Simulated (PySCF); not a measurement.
C5H7N, SMILES Cn1cccc1. Atoms are numbered in the order given.

```xyz
13

C      2.0756     0.0245     0.0000
N      0.6289    -0.0364     0.0000
C     -0.1711    -0.0133     1.1246
C     -1.4997     0.0147     0.7140
C     -1.4997     0.0147    -0.7140
C     -0.1711    -0.0133    -1.1246
H      2.4742    -0.4891    -0.8961
H      2.4484     1.0716     0.0000
H      2.4742    -0.4891     0.8961
H      0.2732    -0.0220     2.1263
H     -2.3745     0.0209     1.3741
H     -2.3745     0.0209    -1.3741
H      0.2732    -0.0220    -2.1263
```
Charge 0, spin multiplicity 1.

Coordinates come from a PBE-D3(BJ)/def2-SVP optimisation.

Two levels are set side by side: PBE/pcSseg-1 (PySCF) and PBE0/pcSseg-1 (PySCF). GIAO shifts against NH3 (¹⁵N), TMS (¹H), TMS (¹³C) at the same level; non-relativistic, no solvent, atoms listed together averaged. Differences are taken from unrounded values.

```
quantity                  PBE0    PBE  PBE minus PBE0
-----------------------  -----  -----  --------------
δ(¹³C) of C1 (ppm)        40.2   40.9             0.7
δ(¹⁵N) of N2 (ppm)       182.2  186.0             3.8
δ(¹³C) of C3, C6 (ppm)   129.2  125.8            -3.5
δ(¹³C) of C4, C5 (ppm)   118.8  116.7            -2.1
δ(¹H) of H10, H13 (ppm)   7.03   6.87           -0.16
δ(¹H) of H11, H12 (ppm)   6.77   6.65           -0.12
```

Rough cost on one machine, each run with all the roots and properties that it gave: PBE0 against PBE within a factor of 2.
